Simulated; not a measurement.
Reactions of `CB(C)O`.

Computed with an electronic-structure code on PBE0-D4/def2-TZVP structures; ΔE is electronic, products minus reactants. CCSD(T)/CBS is the MP2 limit (def2-TZVPP, def2-QZVPP) plus CCSD(T) − MP2 in def2-TZVPP, frozen cores. This one scheme is used for every species. DFT in def2-TZVPP. B3LYP here is the variant with VWN-RPA as its local correlation; programs differ in this. For Se outer-core shells are correlated without core-valence functions, which leaves a few kJ/mol of doubt a bond. Scalar relativity is left out up to krypton. Each species was taken in one conformer, which may not be the lowest.

| reaction | ωB97M-V (kJ/mol) | PBE0-D4 (kJ/mol) | B3LYP-D4 (kJ/mol) |
| --- | --- | --- | --- |
| `CB(C)O` + HCl → `CB(C)Cl` + H₂O | 39 | 35 | 40 |
| `CB(C)O` + `C#C[SiH](O)F` → `C#C[SiH](F)OC` + `CBO` | 100 | 102 | 93 |
| `CB(C)O` + `COB(F)F` → `CCOB(F)F` + `CBO` | 34 | 35 | 33 |
| `CB(C)O` + `CC1C=CC=C1` → `CC1(C)C=CC=C1` + `CBO` | 43 | 46 | 44 |
| `CB(C)O` + `CN[SiH]([SiH3])Cl` → `CN(C)[SiH]([SiH3])Cl` + `CBO` | 73 | 73 | 69 |
| `CB(C)O` + CH₃SH → `CSB(C)C` + H₂O | 50 | 41 | 48 |
| `CB(C)O` + `C=[Se]` → `CB(O)C=[Se]` + CH₄ | -31 | -35 | -36 |
| `CB(C)O` + `CC=S` → `CB(C)C=S` + CH₃OH | 203 | 198 | 197 |
| `CB(C)O` + `O=CO` → `CB(C)OC=O` + H₂O | 35 | 36 | 34 |

Task: Give the CCSD(T)/CBS values in the same order. (Estimate.)

Result: The calculation gave: 35, 102, 33, 40, 72, 41, -34, 201, 28 kJ/mol.

Largest T1 diagnostic: 0.016, for `O=CO`.

Wall-clock times of runs on species here (2 to 17 atoms): PBE0-D4/def2-TZVPP single point (23 runs), 0.2 to 10 s each on 2 to 8 threads, plus one NVIDIA H100 GPU for one of the runs; PBE0-D4/def2-TZVP vibrational analysis (20 runs), 0.8 s to 9.1 min each on 2 to 8 threads. They ran on various AMD EPYC, Arm Neoverse and Intel Xeon processors (where recorded). Some hosts and some GPUs were shared with other jobs. The program was a development build.
